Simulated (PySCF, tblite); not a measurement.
Isomers of C6H9NO. Computed values, GFN2-xTB/tblite, gas phase, harmonic and unscaled. This tight-binding method is rough: wavenumbers can miss measured ones by several per cent, in bad cases by 10 to 20. One conformer each.

Electronic energies: PBE0/pcSseg-1 single points on the GFN2-xTB geometries (PySCF, gas phase).

| SMILES | electronic energy, lowest = 0 (kJ/mol) |
| --- | --- |
| C=CC(C=C)NC=O | 101.2 |
| C=CC[C@@H](C#N)OC | 155.2 |
| O=C[C@@H]1CC=NCC1 | 49.9 |
| CNc1ccoc1C | 58.2 |
| C=C/C=C/NC(C)=O | 18.2 |
| CCCc1ncco1 | 0.0 |

Question: How do GFN2-xTB zero-point energies change the relative energies?

Answer: 
```csv
SMILES,ZPE (kJ/mol),of it from modes above 1550 cm⁻¹,electronic (kJ/mol),"with ZPE, lowest = 0 (kJ/mol)",lowest mode (cm⁻¹),rings
CCCc1ncco1,369.5,173.8,0.0,0.0,2i,1
C=C/C=C/NC(C)=O,358.2,197.8,18.2,6.9,70,0
O=C[C@@H]1CC=NCC1,366.8,179.4,49.9,47.2,60,1
CNc1ccoc1C,365.3,175.6,58.2,54.0,59,1
C=CC(C=C)NC=O,356.5,197.1,101.2,88.3,29,0
C=CC[C@@H](C#N)OC,357.3,185.8,155.2,143.1,55,0
```

The zero-point energies span 13.0 kJ/mol, from `C=CC(C=C)NC=O` to `CCCc1ncco1`. Slightly imaginary modes are left out of the zero-point energy: `CCCc1ncco1` 1.9i cm⁻¹. The order is unchanged.

Question: And how do the electronic energies of GFN2-xTB itself compare?

Answer: `CCCc1ncco1` 0.0; `C=C/C=C/NC(C)=O` 110.2; `O=C[C@@H]1CC=NCC1` 98.8; `CNc1ccoc1C` 46.0; `C=CC(C=C)NC=O` 192.5; `C=CC[C@@H](C#N)OC` 242.3 kJ/mol, lowest = 0. Against the energies above, taken from the same isomer `CCCc1ncco1`, the largest difference is 92.0 kJ/mol.

Question: What do entropy and thermal enthalpy add at 298.15 K and 1 bar (rigid rotor, harmonic oscillator, one conformer each)?

Answer: 
```csv
SMILES,point group,symmetry number,S (J/(mol K)),H − H(0) (kJ/mol),ZPE + H − H(0) − TS (kJ/mol)
C=C/C=C/NC(C)=O,Cs,1,395.5,27.01,267.3
O=C[C@@H]1CC=NCC1,C1,1,358.2,22.11,282.1
CNc1ccoc1C,C1,1,377.6,24.74,277.4
C=CC[C@@H](C#N)OC,C1,1,403.5,27.47,264.5
```

Not tabulated: `CCCc1ncco1` (lowest mode only 2i cm⁻¹); `C=CC(C=C)NC=O` (point group not settled).

Wall-clock times with 17 atoms in the input, where recorded: PBE0/pcSseg-1 NMR shielding in PySCF (6 runs), 25 to 56 s each. They ran on one thread of various Arm Neoverse processors (where recorded). Each time covers all that its run computed. Some hosts were shared with other jobs, which can slow a run.
